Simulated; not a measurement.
Values are calculated unless marked as measured or tabulated.
All-electron atom: the radon ion Rn3+ in [Hg] 6p3 (the NIST ground configuration). Code: a radial shooting solver on a logarithmic mesh with Libxc functionals. Model: Dirac Kohn-Sham, PBE, spin-unpolarised, spherical densities, point nucleus; open shells fill j = l - 1/2 first.

Normalised radial functions P(r) = r R(r) (large component), r in bohr:

r            5d5/2    6p3/2
0.0009123   0.0000   0.0007
0.001227    0.0000   0.0012
0.001662    0.0000   0.0021
0.002235    0.0001   0.0036
0.003005    0.0002   0.0061
0.00404     0.0005   0.0103
0.005475    0.0012   0.0171
0.007361    0.0027   0.0276
0.009897    0.0060   0.0432
0.01341     0.0132   0.0654
0.01803     0.0276   0.0922
0.02425     0.0554   0.1189
0.03286     0.1066   0.1335
0.04418     0.1856   0.1154
0.0594      0.2889   0.0467
0.07986     0.3821  -0.0672
0.1082      0.3856  -0.1714
0.1455      0.2045  -0.1582
0.1956     -0.1629   0.0171
0.2651     -0.5239   0.2311
0.3565     -0.5211   0.2175
0.4793     -0.0302  -0.0849
0.6495      0.6815  -0.3859
0.8733      1.0834  -0.2926
1.174       0.9828   0.1811
1.579       0.5960   0.6550
2.139       0.2365   0.7832
2.876       0.0597   0.5496
3.867       0.0083   0.2370
5.241       0.0005   0.0539
7.046       0.0000   0.0059

5d5/2: eigenvalue -74.498 eV, 2 radial nodes at r = 0.174, 0.486 bohr, <r> = 1.09 bohr, 90 % of the charge inside 1.60 bohr. 6p3/2: eigenvalue -32.829 eV, 4 radial nodes at r = 0.0677, 0.191, 0.448, 1.06 bohr, <r> = 2.23 bohr, 90 % of the charge inside 3.20 bohr.

The run behind this took 0.28 s of wall time on one thread (processor not recorded).
